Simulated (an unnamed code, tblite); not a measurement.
Series GeCl2X2: gap (eV) at several levels, gas phase, relaxed structures; the unnamed code, xTB through tblite. The structures are stationary points that may keep the symmetry of their start.

```tsv
species	state	geometry	GFN1-xTB	GFN2-xTB	PBE-D4/def2-SVP	PBE-D4/def2-TZVP	r2SCAN-D4/def2-TZVP	PBE0-D4/def2-TZVP
GeF2Cl2 (GeCl2F2)	singlet	PBE-D4/def2-SVP	5.87	5.25	5.28	5.26	5.92	7.78
Ge(OH)2Cl2 (GeCl2O2H2)	singlet	PBE0-D4/def2-SVP	6.55	5.53	5.64	5.59	6.29	8.14
Ge(CF3)2Cl2 (GeC2Cl2F6)	singlet	r2SCAN-D4/def2-SVP	5.91	5.60	5.65	5.57	6.16	8.02
```

Task: Estimate the rows for Ge(iPr)2Cl2 (C6H14Cl2Ge) (singlet, PBE-D4/def2-SVP geometry).

Result: 
```tsv
species	state	geometry	GFN1-xTB	GFN2-xTB	PBE-D4/def2-SVP	PBE-D4/def2-TZVP	r2SCAN-D4/def2-TZVP	PBE0-D4/def2-TZVP
Ge(iPr)2Cl2 (C6H14Cl2Ge)	singlet	PBE-D4/def2-SVP	5.58	5.46	5.58	5.37	5.90	7.56
```

Over the 4 species that have every level, the mean is 5.98 at GFN1-xTB, 5.46 at GFN2-xTB, 5.54 at PBE-D4/def2-SVP, 5.45 at PBE-D4/def2-TZVP, 6.07 at r2SCAN-D4/def2-TZVP, 7.88 at PBE0-D4/def2-TZVP. Orbital gaps grow with the share of exact exchange and aren't one observable across functionals.

Hardware: 74 runs behind this (inputs of 5 to 23 atoms), on 1 to 4 threads of various Arm Neoverse processors. The hosts were shared, and the unnamed code was a development build.
